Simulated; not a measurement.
Reactions of CH$_{4}$SSi, SMILES `CS[SiH]`.

Gas-phase electronic energies from the program, PBE0-D4/def2-TZVP geometries. CBS: MP2 limit from def2 TZ/QZ plus the TZ coupled-cluster correction, frozen cores. This one scheme is used for every species. DFT in def2-TZVPP. B3LYP here is the variant with VWN-RPA as its local correlation; programs differ in this. def2 core potentials past Kr. For Cd, Ga, In, Mg, Sn outer-core shells are correlated without core-valence functions, which leaves a few kJ/mol of doubt a bond. Scalar relativity is left out up to krypton. One conformer a species, not always the lowest.

```
                                                           reaction  ωB97M-V (eV)  B3LYP-D4 (eV)
            `CS[SiH]` + `[CH3][Mg][OH]` → `C[SiH]` + `C[S][Mg][OH]`          0.16           0.20
 `CS[SiH]` + `C[O][Ga]([OH])[SH]` → `C[O][Ga]([SH])[O]C` + `[SiH]S`          0.55           0.52
                                `CS[SiH]` + CH₃SH → `CS[Si]S` + CH₄         -1.63          -1.66
`CS[SiH]` + `CO[Si](O)(O)O[SiH3]` → `CS[Si]O[SiH3]` + `CO[SiH](O)O`          0.06           0.04
                `CS[SiH]` + `COCS[SiH3]` → `CO[SiH]` + `CSCS[SiH3]`         -0.38          -0.34
              `CS[SiH]` + `C[CH2][InH2]` → `CC[SiH]` + `C[S][InH2]`          0.19           0.20
             `CS[SiH]` + `[OH][Sn][Cl]` → `O[SiH]` + `C[S][Sn][Cl]`         -0.40          -0.43
                `CS[SiH]` + `CC[SiH](O)O` → `CS[Si]O` + `CC[SiH2]O`         -0.09          -0.09
                         `CS[SiH]` + `CSB(F)F` → `CS[Si]SC` + `FBF`         -0.07          -0.15
      `CS[SiH]` + `C[N](C)[Cd][OH]` → `CN(C)[SiH]` + `C[S][Cd][OH]`         -1.09          -1.06
```

**Question.** Give the CCSD(T)/CBS values in the same order. (An estimate is asked.)

**Answer.** The calculation gave: 0.17, 0.59, -1.64, 0.08, -0.38, 0.19, -0.38, -0.06, -0.14, -1.09 eV.

Largest T1 diagnostic: 0.017, for `[OH][Sn][Cl]`.

Wall-clock times of runs on species here (4 to 15 atoms): PBE0-D4/def2-TZVPP single point (31 runs), 0.25 to 7.5 s each on 2 to 4 threads, plus one NVIDIA H100 GPU for 2 of the runs; PBE0-D4/def2-TZVP vibrational analysis (23 runs), 1.7 s to 3.7 min each on 2 to 4 threads, plus one NVIDIA H100 GPU for one of the runs. They ran on various AMD EPYC, Arm Neoverse and Intel Xeon processors (where recorded). Some hosts and some GPUs were shared, so the times are rough. The program was a development build.
